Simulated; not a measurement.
Reactions of CH$_{6}$AlBrSi, SMILES `[CH3][Al]([SiH3])[Br]`.

Gas-phase electronic energies from the program, PBE0-D4/def2-TZVP geometries. CCSD(T)/CBS adds triple-zeta CCSD(T) − MP2 to the extrapolated MP2 energy (def2 sets, frozen cores). This one scheme is used for every species. DFT in def2-TZVPP. For Br outer-core shells are correlated without core-valence functions, which leaves a few kJ/mol of doubt a bond. Scalar relativity is left out up to krypton. One conformer a species, not always the lowest.

| reaction | PBE0-D4 (kcal/mol) | r2SCAN-D4 (kcal/mol) | MP2/CBS(def2) (kcal/mol) |
| --- | --- | --- | --- |
| `[CH3][Al]([SiH3])[Br]` + `O[BH][AlH][F]` → `[CH3][Al]([SiH3])[BH]O` + `[F][AlH][Br]` | 3.9 | 3.3 | 4.2 |
| `[CH3][Al]([SiH3])[Br]` + NH₃ → `[CH3][Al]([NH2])[Br]` + SiH₄ | -18.4 | -21.5 | -23.7 |
| `[CH3][Al]([SiH3])[Br]` + HBr → `[CH3][Al]([Br])[Br]` + SiH₄ | -35.7 | -38.0 | -41.6 |
| `[CH3][Al]([SiH3])[Br]` + `CCCCO` → `[CH3][Al]([SiH3])[CH2]O` + `CCCBr` | 50.5 | 51.0 | 51.9 |
| `[CH3][Al]([SiH3])[Br]` + `CCSS` → `[SiH3]CCSS` + `[CH3][AlH][Br]` | 6.5 | 5.7 | 2.5 |

Task: Give the CCSD(T)/CBS values in the same order. (Best estimate.)

Result: the program gave: 3.7, -21.7, -38.7, 51.1, 4.5 kcal/mol.

Largest T1 diagnostic: 0.014, for `O[BH][AlH][F]`.

Wall times of runs on species here: CCSD(T)/def2-TZVPP single point (15 runs), 0.89 s to 16 min each. They ran on 2 to 4 threads of various AMD EPYC, Arm Neoverse and Intel Xeon processors (where recorded), plus one NVIDIA H100 GPU for one of the runs. Some shared hosts and GPUs; development build.
